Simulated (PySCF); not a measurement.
PySCF job for C3H6O2Si, SMILES C=COC(=O)[SiH3], B3LYP/def2-TZVP. Geometry: PBE0-D3(BJ)/def2-SVP. Other conformers were not sampled.

```python
import numpy as np
from pyscf import gto, scf, dft, lo
from pyscf.data import radii
from pyscf.prop.polarizability import rks as pol

mol = gto.M(
    atom='''
    C    -2.66625207    0.39471579   -0.10879061
    C    -1.61000488    1.18812506   -0.28281691
    O    -0.27164864    0.88521653   -0.20338985
    C     0.22307046   -0.34155370    0.08080140
    O    -0.44184987   -1.31662714    0.29900140
    Si    2.15081781   -0.37140577    0.09882090
    H    -3.65342595    0.84778150   -0.22006029
    H    -2.58769766   -0.66211122    0.13410487
    H    -1.71012054    2.24848235   -0.52660211
    H     2.56171669   -0.84547301    1.45035468
    H     2.57557724   -1.35662873   -0.93535070
    H     2.72960803    0.97119191   -0.18599453
    ''',
    basis='def2-TZVP',
    charge=0,
    spin=0,
    max_memory=1600,
    verbose=4,
)
mf = dft.RKS(mol, xc='b3lyp').density_fit(auxbasis='def2-universal-jkfit')
mf.grids.level = 3
mf.conv_tol = 1e-10
mf.max_cycle = 100
mf.kernel()
mf.analyze()

# [left out here: the lines that compute and print the populations, bond orders and multipoles]
```

Log of the run:

```
PySCF version 2.14.0

[INPUT] verbose = 4
[INPUT] num. atoms = 12
[INPUT] num. electrons = 54
[INPUT] charge = 0
[INPUT] spin (= nelec alpha-beta = 2S) = 0
[INPUT] symmetry False subgroup None
[INPUT] Mole.unit = angstrom
[INPUT] Symbol           X                Y                Z      unit          X                Y                Z       unit  Magmom
[INPUT]  1 C     -2.666252070000   0.394715790000  -0.108790610000 AA   -5.038486191355   0.745904740141  -0.205584457824 Bohr   0.0
[INPUT]  2 C     -1.610004880000   1.188125060000  -0.282816910000 AA   -3.042468282413   2.245230965132  -0.534446503296 Bohr   0.0
[INPUT]  3 O     -0.271648640000   0.885216530000  -0.203389850000 AA   -0.513341531711   1.672816802638  -0.384351113016 Bohr   0.0
[INPUT]  4 C      0.223070460000  -0.341553700000   0.080801400000 AA    0.421542075881  -0.645442949832   0.152692516481 Bohr   0.0
[INPUT]  5 O     -0.441849870000  -1.316627140000   0.299001400000 AA   -0.834975242475  -2.488064702769   0.565030756862 Bohr   0.0
[INPUT]  6 Si     2.150817810000  -0.371405770000   0.098820900000 AA    4.064456604737  -0.701855186383   0.186744436383 Bohr   0.0
[INPUT]  7 H     -3.653425950000   0.847781500000  -0.220060290000 AA   -6.903974461879   1.602074848473  -0.415853678992 Bohr   0.0
[INPUT]  8 H     -2.587697660000  -0.662111220000   0.134104870000 AA   -4.890039870578  -1.251208869802   0.253421476270 Bohr   0.0
[INPUT]  9 H     -1.710120540000   2.248482350000  -0.526602110000 AA   -3.231659460593   4.249015837418  -0.995133764518 Bohr   0.0
[INPUT] 10 H      2.561716690000  -0.845473010000   1.450354680000 AA    4.840942952827  -1.597712434612   2.740773128681 Bohr   0.0
[INPUT] 11 H      2.575577240000  -1.356628730000  -0.935350700000 AA    4.867135596263  -2.563656752417  -1.767556653420 Bohr   0.0
[INPUT] 12 H      2.729608030000   0.971191910000  -0.185994530000 AA    5.158211604114   1.835286724293  -0.351478722367 Bohr   0.0

nuclear repulsion = 277.328830415956
[...]
MO #214 energy= 6.55305673810555   occ= 0
MO #215 energy= 6.62205387259004   occ= 0
MO #216 energy= 6.73645695139179   occ= 0
MO #217 energy= 6.73980905445684   occ= 0
MO #218 energy= 6.87358366427015   occ= 0
MO #219 energy= 6.9844620930949    occ= 0
MO #220 energy= 7.07417077445177   occ= 0
MO #221 energy= 7.25175144125939   occ= 0
MO #222 energy= 7.31272098185664   occ= 0
MO #223 energy= 11.0041699686225   occ= 0
MO #224 energy= 22.0840391625342   occ= 0
MO #225 energy= 22.6878634696795   occ= 0
MO #226 energy= 22.9639038341219   occ= 0
MO #227 energy= 43.7758791616837   occ= 0
MO #228 energy= 44.1454818545259   occ= 0
 ** Mulliken pop on meta-lowdin orthogonal AOs  **
 ** Mulliken pop  **
pop of  0 C 1s            1.99988
pop of  0 C 2s            1.02306
pop of  0 C 3s            0.00404
pop of  0 C 4s            0.00071
pop of  0 C 5s            0.00009
pop of  0 C 2px           1.08166
pop of  0 C 2py           1.11812
pop of  0 C 2pz           1.03638
pop of  0 C 3px           0.00605
pop of  0 C 3py           0.00497
pop of  0 C 3pz           0.00468
pop of  0 C 4px           0.00108
pop of  0 C 4py           0.00050
pop of  0 C 4pz           0.00074
pop of  0 C 3dxy          0.00254
pop of  0 C 3dyz          0.00072
pop of  0 C 3dz^2         0.00208
pop of  0 C 3dxz          0.00048
pop of  0 C 3dx2-y2       0.00113
pop of  0 C 4dxy          0.00020
pop of  0 C 4dyz          0.00007
pop of  0 C 4dz^2         0.00006
pop of  0 C 4dxz          0.00009
pop of  0 C 4dx2-y2       0.00052
pop of  0 C 4f-3          0.00117
pop of  0 C 4f-2          0.00007
pop of  0 C 4f-1          0.00043
pop of  0 C 4f+0          0.00032
pop of  0 C 4f+1          0.00040
pop of  0 C 4f+2          0.00016
pop of  0 C 4f+3          0.00022
pop of  1 C 1s            1.99989
pop of  1 C 2s            0.95692
pop of  1 C 3s            0.00533
pop of  1 C 4s            0.00081
pop of  1 C 5s            0.00016
pop of  1 C 2px           0.81017
pop of  1 C 2py           1.08609
pop of  1 C 2pz           1.03226
pop of  1 C 3px           0.01032
pop of  1 C 3py           0.00571
pop of  1 C 3pz           0.00184
pop of  1 C 4px           0.00081
pop of  1 C 4py           0.00083
pop of  1 C 4pz           0.00042
pop of  1 C 3dxy          0.00316
pop of  1 C 3dyz          0.00069
pop of  1 C 3dz^2         0.00178
pop of  1 C 3dxz          0.00256
pop of  1 C 3dx2-y2       0.00152
pop of  1 C 4dxy          0.00029
pop of  1 C 4dyz          0.00011
pop of  1 C 4dz^2         0.00008
pop of  1 C 4dxz          0.00006
pop of  1 C 4dx2-y2       0.00087
pop of  1 C 4f-3          0.00099
pop of  1 C 4f-2          0.00007
pop of  1 C 4f-1          0.00047
pop of  1 C 4f+0          0.00043
pop of  1 C 4f+1          0.00054
pop of  1 C 4f+2          0.00019
pop of  1 C 4f+3          0.00032
pop of  2 O 1s            1.99994
pop of  2 O 2s            1.57739
pop of  2 O 3s            0.00525
pop of  2 O 4s            0.00087
pop of  2 O 5s            0.00008
pop of  2 O 2px           1.44656
pop of  2 O 2py           1.54679
pop of  2 O 2pz           1.70304
pop of  2 O 3px           0.00461
pop of  2 O 3py           0.00588
pop of  2 O 3pz           0.00289
pop of  2 O 4px           0.00027
pop of  2 O 4py           0.00057
pop of  2 O 4pz           0.00042
pop of  2 O 3dxy          0.00111
pop of  2 O 3dyz          0.00150
pop of  2 O 3dz^2         0.00229
pop of  2 O 3dxz          0.00073
pop of  2 O 3dx2-y2       0.00359
pop of  2 O 4dxy          0.00010
pop of  2 O 4dyz          0.00010
pop of  2 O 4dz^2         0.00023
pop of  2 O 4dxz          0.00004
pop of  2 O 4dx2-y2       0.00017
pop of  2 O 4f-3          0.00023
pop of  2 O 4f-2          0.00014
pop of  2 O 4f-1          0.00014
pop of  2 O 4f+0          0.00016
pop of  2 O 4f+1          0.00018
pop of  2 O 4f+2          0.00005
pop of  2 O 4f+3          0.00044
pop of  3 C 1s            1.99990
pop of  3 C 2s            0.97684
pop of  3 C 3s            0.00788
pop of  3 C 4s            0.00254
pop of  3 C 5s            0.00043
pop of  3 C 2px           1.07028
pop of  3 C 2py           0.78408
pop of  3 C 2pz           0.79015
pop of  3 C 3px           0.00621
pop of  3 C 3py           0.01483
pop of  3 C 3pz           0.00283
pop of  3 C 4px           0.00186
pop of  3 C 4py           0.00181
pop of  3 C 4pz           0.00036
pop of  3 C 3dxy          0.00305
pop of  3 C 3dyz          0.00501
pop of  3 C 3dz^2         0.00234
pop of  3 C 3dxz          0.00077
pop of  3 C 3dx2-y2       0.00742
pop of  3 C 4dxy          0.00069
pop of  3 C 4dyz          0.00014
pop of  3 C 4dz^2         0.00012
pop of  3 C 4dxz          0.00031
pop of  3 C 4dx2-y2       0.00094
pop of  3 C 4f-3          0.00025
pop of  3 C 4f-2          0.00027
pop of  3 C 4f-1          0.00073
pop of  3 C 4f+0          0.00062
pop of  3 C 4f+1          0.00064
pop of  3 C 4f+2          0.00017
pop of  3 C 4f+3          0.00129
pop of  4 O 1s            1.99994
pop of  4 O 2s            1.67714
pop of  4 O 3s            0.00917
pop of  4 O 4s            0.00048
pop of  4 O 5s            0.00007
pop of  4 O 2px           1.70926
pop of  4 O 2py           1.58609
pop of  4 O 2pz           1.41284
pop of  4 O 3px           0.00496
pop of  4 O 3py           0.00329
pop of  4 O 3pz           0.00200
pop of  4 O 4px           0.00031
pop of  4 O 4py           0.00022
pop of  4 O 4pz           0.00007
pop of  4 O 3dxy          0.00576
pop of  4 O 3dyz          0.00262
pop of  4 O 3dz^2         0.00227
pop of  4 O 3dxz          0.00120
pop of  4 O 3dx2-y2       0.00327
pop of  4 O 4dxy          0.00032
pop of  4 O 4dyz          0.00009
pop of  4 O 4dz^2         0.00016
pop of  4 O 4dxz          0.00005
pop of  4 O 4dx2-y2       0.00021
pop of  4 O 4f-3          0.00018
pop of  4 O 4f-2          0.00017
pop of  4 O 4f-1          0.00015
pop of  4 O 4f+0          0.00008
pop of  4 O 4f+1          0.00007
pop of  4 O 4f+2          0.00004
pop of  4 O 4f+3          0.00050
pop of  5 Si 1s           1.99999
pop of  5 Si 2s           1.99963
pop of  5 Si 3s           1.08905
pop of  5 Si 4s           0.00487
pop of  5 Si 5s           0.00024
pop of  5 Si 2px          1.99984
pop of  5 Si 2py          1.99985
pop of  5 Si 2pz          1.99985
pop of  5 Si 3px          0.69057
pop of  5 Si 3py          0.83527
pop of  5 Si 3pz          0.84136
pop of  5 Si 4px          0.01001
pop of  5 Si 4py          0.01181
pop of  5 Si 4pz          0.01037
pop of  5 Si 5px          0.00130
pop of  5 Si 5py          0.00052
pop of  5 Si 5pz          0.00040
pop of  5 Si 6px          0.00008
pop of  5 Si 6py          0.00006
pop of  5 Si 6pz          0.00006
pop of  5 Si 3dxy         0.00454
pop of  5 Si 3dyz         0.00663
pop of  5 Si 3dz^2        0.00610
pop of  5 Si 3dxz         0.00200
pop of  5 Si 3dx2-y2      0.00801
pop of  5 Si 4dxy         0.00212
pop of  5 Si 4dyz         0.00156
pop of  5 Si 4dz^2        0.00171
pop of  5 Si 4dxz         0.00097
pop of  5 Si 4dx2-y2      0.00146
pop of  5 Si 4f-3         0.00034
pop of  5 Si 4f-2         0.00022
pop of  5 Si 4f-1         0.00074
pop of  5 Si 4f+0         0.00029
pop of  5 Si 4f+1         0.00039
pop of  5 Si 4f+2         0.00018
pop of  5 Si 4f+3         0.00119
pop of  6 H 1s            0.86162
pop of  6 H 2s            0.00518
pop of  6 H 3s            0.00267
pop of  6 H 2px           0.00070
pop of  6 H 2py           0.00016
pop of  6 H 2pz           0.00025
pop of  7 H 1s            0.83656
pop of  7 H 2s            0.00574
pop of  7 H 3s            0.00322
pop of  7 H 2px           0.00022
pop of  7 H 2py           0.00082
pop of  7 H 2pz           0.00022
pop of  8 H 1s            0.86040
pop of  8 H 2s            0.00645
pop of  8 H 3s            0.00317
pop of  8 H 2px           0.00028
pop of  8 H 2py           0.00084
pop of  8 H 2pz           0.00021
pop of  9 H 1s            1.07109
pop of  9 H 2s            0.00357
pop of  9 H 3s            0.00047
pop of  9 H 2px           0.00030
pop of  9 H 2py           0.00045
pop of  9 H 2pz           0.00331
pop of  10 H 1s           1.07104
pop of  10 H 2s           0.00356
pop of  10 H 3s           0.00047
pop of  10 H 2px          0.00032
pop of  10 H 2py          0.00179
pop of  10 H 2pz          0.00193
pop of  11 H 1s           1.07910
pop of  11 H 2s           0.00358
pop of  11 H 3s           0.00071
pop of  11 H 2px          0.00061
pop of  11 H 2py          0.00349
pop of  11 H 2pz          0.00018
 [note: PySCF takes these on meta-Lowdin orbitals]
 ** Mulliken atomic charges  **
charge of    0C =     -0.29261
charge of    1C =      0.07432
charge of    2O =     -0.30574
charge of    3C =      0.31525
charge of    4O =     -0.42298
charge of    5Si =      0.46642
charge of    6H =      0.12942
charge of    7H =      0.15323
charge of    8H =      0.12865
charge of    9H =     -0.07918
charge of   10H =     -0.07912
charge of   11H =     -0.08766
Dipole moment(X, Y, Z, Debye):  0.45015,  1.56465, -0.35464
Mulliken charges [-0.2752  0.0247 -0.2355  0.213  -0.2989  0.2591  0.1172  0.1695  0.1262
 -0.0315 -0.0317 -0.0367] spin [0. 0. 0. 0. 0. 0. 0. 0. 0. 0. 0. 0.]
lowdin charges [-0.2194 -0.2778  0.294  -0.5671  0.1278  0.3375  0.1306  0.1321  0.1379
 -0.0298 -0.0298 -0.036 ] spin [0. 0. 0. 0. 0. 0. 0. 0. 0. 0. 0. 0.]
meta_lowdin charges [-0.2926  0.0743 -0.3057  0.3153 -0.423   0.4664  0.1294  0.1532  0.1286
 -0.0792 -0.0791 -0.0877] spin [0. 0. 0. 0. 0. 0. 0. 0. 0. 0. 0. 0.]
IAO charges [-0.3529  0.0441 -0.3117  0.2837 -0.4293  0.6073  0.1588  0.1815  0.1604
 -0.1108 -0.1107 -0.1204] spin [0. 0. 0. 0. 0. 0. 0. 0. 0. 0. 0. 0.]
bond order C1-C2: Mayer 1.876, Wiberg (Lowdin) 2.196
bond order C1-O3: Mayer 0.016, Wiberg (Lowdin) 0.164
bond order C2-O3: Mayer 1.000, Wiberg (Lowdin) 1.497
bond order C2-C4: Mayer 0.019, Wiberg (Lowdin) 0.192
bond order O3-C4: Mayer 1.072, Wiberg (Lowdin) 1.650
bond order O3-O5: Mayer 0.043, Wiberg (Lowdin) 0.179
bond order C4-O5: Mayer 1.956, Wiberg (Lowdin) 2.703
bond order O3-Si6: Mayer 0.020, Wiberg (Lowdin) 0.136
bond order C4-Si6: Mayer 0.899, Wiberg (Lowdin) 1.040
bond order O5-Si6: Mayer 0.060, Wiberg (Lowdin) 0.186
bond order C1-H7: Mayer 0.950, Wiberg (Lowdin) 0.877
bond order C2-H7: Mayer 0.011, Wiberg (Lowdin) 0.134
bond order C1-H8: Mayer 0.945, Wiberg (Lowdin) 0.883
bond order C2-H8: Mayer 0.014, Wiberg (Lowdin) 0.115
bond order C1-H9: Mayer -0.012, Wiberg (Lowdin) 0.110
bond order C2-H9: Mayer 0.972, Wiberg (Lowdin) 0.855
bond order Si6-H10: Mayer 0.950, Wiberg (Lowdin) 0.951
bond order Si6-H11: Mayer 0.950, Wiberg (Lowdin) 0.950
bond order Si6-H12: Mayer 0.946, Wiberg (Lowdin) 0.959
dipole / D [ 0.4502  1.5646 -0.3546] traceless quadrupole (Buckingham) / D A [[ 5.9029 -4.1708  1.018 ]
 [-4.1708 -3.2801  0.1227]
 [ 1.018   0.1227 -2.6228]]
ESP charges [-0.5955  0.1815 -0.3739  0.6854 -0.5072  0.1033  0.202   0.2821  0.1187
 -0.0303 -0.0309 -0.0353]
Isotropic polarizability 71.1372061777
Polarizability anisotropy 38.8265179879
 [note: both in bohr^3. This anisotropy uses only the diagonal elements in this frame (xx 95.40, yy 66.82, zz 51.19); the rotation-invariant one also includes xy -3.23, xz 1.04, yz -3.80 and is slightly larger]
```

The calculation finished and met its thresholds.
